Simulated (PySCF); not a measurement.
**Polarisability and C₆ of Rf⁸¹⁺ (rutherfordium, charge +81)**

[Ar] 3d5, high-spin 6S determinant. Computed with PySCF 2.14 in an even-tempered Gaussian basis (16 s from 30 bohr⁻², ratio 2.5; 10 p from 38 bohr⁻², ratio 2.5; 7 d from 38 bohr⁻², ratio 2.5; 4 f from 140 bohr⁻², ratio 2.7; 3 g from 210 bohr⁻², ratio 2.7), with no relativity, point nucleus. Coupled (time-dependent) response in atomic units; α is the mean over directions.

```tsv
method	mean α (bohr³)	C₆ (like pair)	S(−4)
UHF	0.001039	2.709e-05	2.607e-06
PBE0	0.001032	2.705e-05	2.542e-06
```

S(−4) is the Cauchy moment in α(ω) = α(0) + S(−4) ω² + …

α(iu) at PBE0:

```tsv
u (hartree)	α(iu) (bohr³)
0	0.001032
3.00	0.001010
6.00	0.0009498
12.0	0.0007789
18.0	0.0006208
24.0	0.0005054
30.0	0.0004265
45.0	0.0003195
60.0	0.0002695
90.0	0.0002211
150	0.0001711
```

A single London oscillator, α(iu) = α/(1 + u²/ω²), gives C₆ = (3/4) ω α². Matching the computed C₆ needs ω = 4 × 2.705e-05 / (3 × 0.001032²) = 33.9 hartree.

For an ion, C₆ is the dispersion term alone; charge-induced terms of lower order in 1/R come first.

A non-relativistic calculation at this Z misses sizeable relativistic shifts. Spin-orbit coupling, which splits the p, d and f shells strongly at this Z, is absent. Spin-orbit coupling is strong in this species (close to jj coupling), so the high-spin LS determinant is a model state, not a physical level.
